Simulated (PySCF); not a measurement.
Problem. Write Cartesian coordinates for [PtH(CO)3]-, `[H][Pt-](<-[C-]#[O+])(<-[C-]#[O+])<-[C-]#[O+]` as optimised with PBE0-D3(BJ)/def2-SVP. (Charge -1 and singlet state.)

Solution. 
```
atom  x, y, z in Å
Pt1    0.0308   -0.0134    0.0776
H2     0.0851   -0.0206    1.7552
C3     1.9190    0.0056   -0.3097
O4     3.0691    0.0170   -0.4455
C5    -0.9503    1.6152   -0.2356
O6    -1.5543    2.5978   -0.3379
C7    -0.9343   -1.6489   -0.2413
O8    -1.5268   -2.6382   -0.3465
```

Any rigid rotation of these coordinates is as good. Atoms count from 1 in this order. All 3 C–Pt bonds measure 1.926 to 1.928 Å. All 3 C–O bonds measure 1.158 Å. Pt1 (platinum bonded to 3 C and H) is distorted tetrahedral (angles from 99.7° to 117.8°).

Bonds between heavy atoms (Å): Pt1–C3 1.928, Pt1–C5 1.927, Pt1–C7 1.926, C3–O4 1.158, C5–O6 1.158, C7–O8 1.158.

Computed, not measured: PySCF, PBE0-D3(BJ)/def2-SVP geometry optimisation, gas phase, def2 core potentials past Kr.

No frequency check. The geometry's basis has no diffuse functions, a weakness for an anion.

Cost: the PBE0-D3(BJ)/def2-SVP geometry optimisation behind this (8 atoms in its input) needed 64 s of wall time on one thread of Arm Neoverse V2, with a peak memory of 0.48 GiB. The host was shared with other jobs, which can slow a run.
